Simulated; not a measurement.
All-electron atom: Sg IV in [Hg] 5f14 6p5 6d3 7s1 (not the ground configuration).

Calculated with a radial shooting solver on a logarithmic mesh with Libxc functionals: scalar-relativistic Kohn-Sham, r2SCAN, spin-polarised, spherical densities, finite nucleus; open shells are filled with parallel spins first (spin-orbit coupling, left out, can overturn this in heavy ions); meta-GGA in the generalised Kohn-Sham scheme; Fermi nuclear charge, rms radius 5.97 fm (estimated from 0.836 A^(1/3) + 0.57 fm).

Energy parts (hartree):
part                        energy
total                  -40456.2591
kinetic                 51258.0810
electron-nucleus      -105651.7675
Hartree                 14550.4758
exchange-correlation     -613.0484

Orbitals (lengths in bohr, moments of r in powers of bohr; <r^-3> diverges for s and p1/2; r(90%) holds 90 % of the orbital's charge):
| orbital | occ. | eigenvalue (hartree) | r(90%) | <r^-3> | <r^4> |
|---|---|---|---|---|---|
| 1s up | 1 | -6096.863 | 0.0205 | - | 8.802e-08 |
| 1s down | 1 | -6096.859 | 0.0205 | - | 8.802e-08 |
| 2s up | 1 | -1211.039 | 0.0718 | - | 0.00001112 |
| 2s down | 1 | -1211.033 | 0.0718 | - | 0.00001112 |
| 2p up | 3 | -944.0725 | 0.0734 | 89280 | 0.00001217 |
| 2p down | 3 | -944.0657 | 0.0734 | 89280 | 0.00001217 |
| 3s up | 1 | -320.8179 | 0.174 | - | 0.0003922 |
| 3s down | 1 | -320.8163 | 0.174 | - | 0.0003922 |
| 3p up | 3 | -248.7595 | 0.189 | 22980 | 0.0005381 |
| 3p down | 3 | -248.7577 | 0.189 | 22980 | 0.0005381 |
| 3d up | 5 | -199.5920 | 0.179 | 2177 | 0.0004281 |
| 3d down | 5 | -199.5878 | 0.179 | 2177 | 0.0004281 |
| 4s up | 1 | -89.73434 | 0.361 | - | 0.007422 |
| 4s down | 1 | -89.72783 | 0.361 | - | 0.007422 |
| 4p up | 3 | -66.30374 | 0.402 | 6507 | 0.01134 |
| 4p down | 3 | -66.29825 | 0.402 | 6507 | 0.01133 |
| 4d up | 5 | -47.47813 | 0.425 | 577.3 | 0.01386 |
| 4d down | 5 | -47.47134 | 0.425 | 577.3 | 0.01386 |
| 4f up | 7 | -29.22730 | 0.421 | 134.4 | 0.01326 |
| 4f down | 7 | -29.22065 | 0.421 | 134.4 | 0.01326 |
| 5s up | 1 | -22.72190 | 0.714 | - | 0.1153 |
| 5s down | 1 | -22.70329 | 0.714 | - | 0.1154 |
| 5p up | 3 | -15.12226 | 0.822 | 1743 | 0.2017 |
| 5p down | 3 | -15.10835 | 0.822 | 1741 | 0.2016 |
| 5d up | 5 | -8.46027 | 0.957 | 133.8 | 0.3673 |
| 5d down | 5 | -8.44664 | 0.956 | 133.8 | 0.3642 |
| 5f up | 7 | -2.33636 | 1.33 | 19.85 | 1.388 |
| 5f down | 7 | -2.30136 | 1.30 | 20.22 | 1.275 |
| 6s up | 1 | -4.61607 | 1.53 | - | 2.438 |
| 6s down | 1 | -4.53847 | 1.51 | - | 2.314 |
| 6p up | 3 | -2.73608 | 1.94 | 299.1 | 6.140 |
| 6p down | 2 | -2.60332 | 1.90 | 315.2 | 5.685 |
| 6d up | 3 | -1.22870 | 2.79 | 13.60 | 25.69 |
| 6d down | 0 | -1.05639 | 2.82 | 14.03 | 27.16 |
| 7s up | 1 | -1.21033 | 3.45 | - | 62.26 |
| 7s down | 0 | -1.03326 | 3.61 | - | 73.64 |
| 7p up | 0 | -0.78176 | 4.42 | 57.33 | 166.3 |

The highest occupied level is 7s up at -32.935 eV. The density falls to 0.001 e/bohr^3 at r = 3.81 bohr. Spin moment in Bohr magnetons: 5. The spin density at the nucleus is 1092 e/bohr^3 (1s -3, 2s -2, 3s 13, 4s 14, 5s 14, 6s -214, 7s 1271).

The run behind this needed 0.3 s on one thread (processor not recorded).
